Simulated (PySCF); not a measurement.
All values below come from PySCF 2.14.0 with PBE-D3(BJ)/def2-TZVP // BP86-D3(BJ)/def2-SVP. All species are isolated molecules in the gas phase. One relaxed conformer stands for a flexible species; it need not be the lowest. 

Reference species: [Hf(OCH3)4] (neutral, multiplicity 1).

| Quantity | Value |
|---|---|
| LUMO | -0.52 eV |
| charge on the central atom (Mulliken) | 1.25 e |
| mean distance from the central atom to its bonded neighbours | 1.947 Å |
| HOMO | -6.01 eV |

After one change: the LUMO falls by 1.77 eV; the charge on the central atom (Mulliken) rises by 0.04 e; the mean distance from the central atom to its bonded neighbours falls by 0.137 Å; the HOMO falls by 0.89 eV.

Question: What was changed between the two runs? The new species is one of these.
(A) [Mo(=O)2(OCH3)2]
(B) [Nb(=O)(OCH3)3]
(C) [Ti(OCH3)4]
(D) [W(=O)2(OCH3)2]

Answer: D, [W(=O)2(OCH3)2]
